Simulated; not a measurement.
Reaction (formal exchange of groups at a Zn–Cl bond): `FC(F)(F)C1=CC(C(F)(F)F)=[O+][Zn-]([Cl])[O]1` + CH₄ → `[CH3][Zn-]1[O]C(C(F)(F)F)=CC(C(F)(F)F)=[O+]1` + HCl

Calculated with an electronic-structure code (gas phase, PBE0-D4/def2-TZVP geometries, no zero-point term in ΔE). CBS: MP2 limit from def2 TZ/QZ plus the TZ coupled-cluster correction, frozen cores. This one scheme is used for every species. Functionals use def2-TZVPP. B3LYP here is the variant with VWN-RPA as its local correlation; programs differ in this. HSE06 is defined as in plane-wave codes. Scalar relativity is left out up to krypton.

Problem. Is it downhill or uphill in electronic energy at CCSD(T)/CBS, and by how much? (Best estimate.)

Solution. Computed: Uphill: ΔE = +35.6 kcal/mol.

Problem. What do these levels give: BLYP-D4, B97M-V, B3LYP-D4, CAM-B3LYP-D4, ωB97M-V, revPBE, PBE0, HSE06, SCS-MP2/def2-TZVPP, MP2/def2-QZVPP, HF/CBS(def2), MP2/CBS(def2)? (An estimate is asked.)

Solution. The program gave: BLYP-D4 32.2, B97M-V 35.7, B3LYP-D4 34.3, CAM-B3LYP-D4 34.7, ωB97M-V 34.1, revPBE 32.0, PBE0 34.3, HSE06 34.4, SCS-MP2/def2-TZVPP 34.4, MP2/def2-QZVPP 34.7, HF/CBS(def2) 44.4, MP2/CBS(def2) 35.1 kcal/mol.

Largest T1 diagnostic among the species: 0.015.

At CCSD(T), def2-SVP lies −0.8 kcal/mol from the extrapolated value and def2-TZVPP −1.8 kcal/mol. From r2SCAN to r2SCAN0 (25 % exact exchange), in def2-TZVPP and without D4, ΔE moves by +1.5 kcal/mol. In def2-TZVPP, CCSD(T) changes the Hartree–Fock value by −9.6 kcal/mol (the triples alone add −1.0 kcal/mol) and MP2 by −10.1 kcal/mol.

Wall-clock times of runs on species here (2 to 19 atoms): CCSD(T)/def2-SVP single point (2 runs), 0.1 to 0.2 s each on 2 threads; PBE0-D4/def2-TZVP relaxation (4 runs), 0.65 to 65 s each on 2 to 11 threads, plus one NVIDIA H100 GPU for 2 of the runs. The processor was AMD EPYC 7R13 (where recorded). Some hosts were shared, and the program was a development build.
